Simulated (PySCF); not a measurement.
Level of theory: PySCF with PBE-D3(BJ)/def2-TZVP // PBE-D3(BJ)/def2-SVP. All species are isolated molecules in the gas phase. One relaxed conformer stands for a flexible species; it need not be the lowest. 

Reference species: [Co(formamidinato)2] (quartet; the order of the spin states depends on the level) (neutral, multiplicity 4).

```
Quantity                                                         Value
------------------------------------------------------------  --------
highest occupied spin orbital                                 -4.12 eV
mean distance from the central atom to its bonded neighbours   2.167 Å
```

Changed species: [Mn(formamidinato)2] (excited quartet) (M = Mn, multiplicity 4; the reference has M = Co, multiplicity 4).

### Question
Predict the effect on the highest occupied spin orbital and mean distance from the central atom to its bonded neighbours.

### Answer
the highest occupied spin orbital rises by 1.50 eV, to -2.62 eV; the mean distance from the central atom to its bonded neighbours decreases by 0.037 Å, to 2.130 Å.
